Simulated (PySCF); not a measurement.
# Stretching AtN

Set-up: At cc-pVTZ-PP with ECP60, N cc-pVTZ; scalar-relativistic core potentials (PySCF 2.14). Energies in eV from At + N in their ground configurations at the same level. All curves are PBE0. state 1: ³Σ⁻ (triplet), unpaired electrons π ↑↑; state 2: Ms = 0 determinant of mixed spin (⟨S²⟩ near 1.0), unpaired electrons π ↑↓, a mixture of terms (⟨Lz²⟩ = 2.0), a second solution, started from another occupation; state 3: quintet, unpaired electrons σ ↑, π ↑↑↑, a second solution, started from another occupation.

```tsv
R (Å)	state 1	state 2	state 3
1.790	-0.726	-0.345	5.5833
1.874	-1.347	-0.942	4.2767
1.957	-1.674	-1.243	3.2855
2.019	-1.783	-1.332	2.6980
2.082	-1.808	-1.337	2.2139
2.144	-1.771	-1.278	1.8147
2.228	-1.654	-1.132	1.3891
2.332	-1.443	-0.877	0.9887
2.457	-1.153	-0.516	0.6502
2.623	-0.801	-0.009	0.3627
```

**Question.** Put a parabola through the three lowest points of the state 1 curve and estimate Re, k and ωe (reduced mass 13.13 u; 1 eV/Å² = 0.16022 mdyn/Å; ωe = 1302.8·√(k/μ) cm⁻¹).

**Answer.** Through R = 2.019, 2.082, 2.144 Å the second-order coefficient is 7.95 eV/Å², so Re ≈ 2.075 Å, k ≈ 2.55 mdyn/Å and ωe ≈ 574 cm⁻¹. A polynomial fit of higher order to the unrounded PBE0 energies gives Re = 2.073 Å, k = 2.65 mdyn/Å, ωe = 586 cm⁻¹; anharmonicity and rounding make the difference.

The higher-order fit for each curve: state 1: Re = 2.073 Å, ωe = 586 cm⁻¹, De = 1.81 eV; state 2: Re = 2.054 Å, ωe = 616 cm⁻¹, minimum 1.34 eV below the ground-state fragments. State 3 gave no clean fit.

⟨S²⟩ of the unrestricted solution departs from its pure value on part of the curve, where spin states mix. Spin–orbit coupling is left out, which matters for elements this heavy, above all for dissociation energies. The state is the lowest determinant that a PBE0 search found; another state may lie lower at other levels.
